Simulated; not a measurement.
`F/C(=C/C(F)F)C(F)F` → `F[C]F` + `F/C=C/C(F)F` at 400 K and 1 bar (formal loss of a carbene).

Isolated molecules relaxed with PBE0-D4/def2-TZVP; ΔE leaves out vibrations. CCSD(T)/CBS adds triple-zeta CCSD(T) − MP2 to the extrapolated MP2 energy (def2 sets, frozen cores). This one scheme is used for every species. Double bonds are as drawn, so ΔE can hold a change between cis and trans. One conformer a species, not always the lowest.

| species | CCSD(T)/CBS energy (Eh) | H − E (kJ/mol) | S (J/(mol·K)) |
| --- | --- | --- | --- |
| `F/C(=C/C(F)F)C(F)F` | -652.92938 | 227.8 | 440.3 |
| `F[C]F` | -237.54028 | 33.0 | 252.5 |
| `F/C=C/C(F)F` | -415.29931 | 180.9 | 351.5 |

H − E and S are ideal-gas, rigid-rotor, harmonic terms from PBE0-D4/def2-TZVP, for one conformer and one mirror image of each species. 1 Eh = 2625.50 kJ/mol, R = 8.31446 J/(mol·K).

Q: By hand: ΔE, ΔH, ΔS and ΔG.

A: ΔE = (-237.54028) + (-415.29931) − (-652.92938) = 0.08979 Eh = 235.7 kJ/mol. Δ(H − E) = 33.0 + 180.9 − 227.8 = -13.9, so ΔH = 221.8 kJ/mol. ΔS = 252.5 + 351.5 − 440.3 = 163.7 J/(mol·K). ΔG = 221.8 − 400 × (163.7)/1000 = 156.3 kJ/mol.

Q: By hand: the equilibrium constant, and the temperature at which ΔG would vanish if ΔH and ΔS stayed fixed.

A: log₁₀ K = −ΔG/(RT ln 10) = -20.4. ΔG = 0 at ΔH/ΔS = 1355 K.

The number of gas molecules changes by +1, which sets the sign of ΔS. A doubt of 5 kJ/mol in ΔE shifts log₁₀ K by 0.7 here. Other conformers and mirror images would add mixing entropy, several J/(mol·K) or more a flexible species. Modes under 60 cm⁻¹, often nearly free rotors, make the harmonic entropy too high. These are equilibria of isolated gas molecules and say nothing of rates. Largest T1 diagnostic: 0.017 (customary marks: 0.02 for closed shells, 0.045 for open ones).

Wall times of runs on species here (3 to 12 atoms): PBE0-D4/def2-TZVP relaxation (3 runs), 6.5 to 64 s each on 2 to 4 threads, plus one NVIDIA H100 GPU for one of the runs; PBE0-D4/def2-TZVP vibrational analysis (3 runs), 4.8 s to 2.7 min each on 2 to 4 threads, plus one NVIDIA H100 GPU for one of the runs. They ran on AMD EPYC 7R13 or Arm Neoverse V2. The hosts and some GPUs were shared, and the program was a development build.
